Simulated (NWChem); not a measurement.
System: AlAsH$_{6}$O$_{2}$; SMILES of its parts [AsH3].[OH][AlH][OH]

Input file for NWChem:

```
start job
memory heap 200 mb stack 900 mb global 1100 mb
geometry units angstroms noautosym nocenter noautoz
  Al    -0.029544    -1.313113    -0.433212
  H      0.121735    -1.216926    -2.009910
  O      1.231304    -1.915048     0.569417
  H      2.074574    -2.222611     0.234718
  O     -1.623656    -1.388912     0.216055
  H     -1.797561    -1.758005     1.083912
  As    -0.039683     1.326553     0.206508
  H      0.998562     2.417487     0.034437
  H     -0.332076     1.595645     1.664618
  H     -1.206897     2.106814    -0.351110
end
basis spherical
  Al library pcsseg-1
  H library pcsseg-1
  O library pcsseg-1
  As library pcsseg-1
end
dft
  xc pbe0
  iterations 150
end
property
  shielding
  efieldgrad
end
task dft property
```

Geometry: optimised at PBE0/def2-SVP.

GIAO values for the isolated, static molecule; σ is the absolute isotropic shielding, δ = σ(reference) − σ with the isolated reference molecule computed at the same levels (1H: tetramethylsilane, 17O: water).

Atoms are numbered as in the input.

Problem. What results follow from this input? (PBE0/pcSseg-1, GIAO.) Quantities: σ Al1 (ppm); δ H2 (ppm); δ O3 (ppm); δ O5 (ppm); δ H6 (ppm); σ As7 (ppm); δ H8 (rotor mean) (ppm).

Solution. 
```
Property                  Value
-----------------------  ------
σ Al1 (ppm)               458.8
δ H2 (ppm)                 4.32
δ O3 (ppm)                 33.1
δ O5 (ppm)                 36.0
δ H6 (ppm)                 0.92
σ As7 (ppm)              1818.5
δ H8 (rotor mean) (ppm)    3.24
```
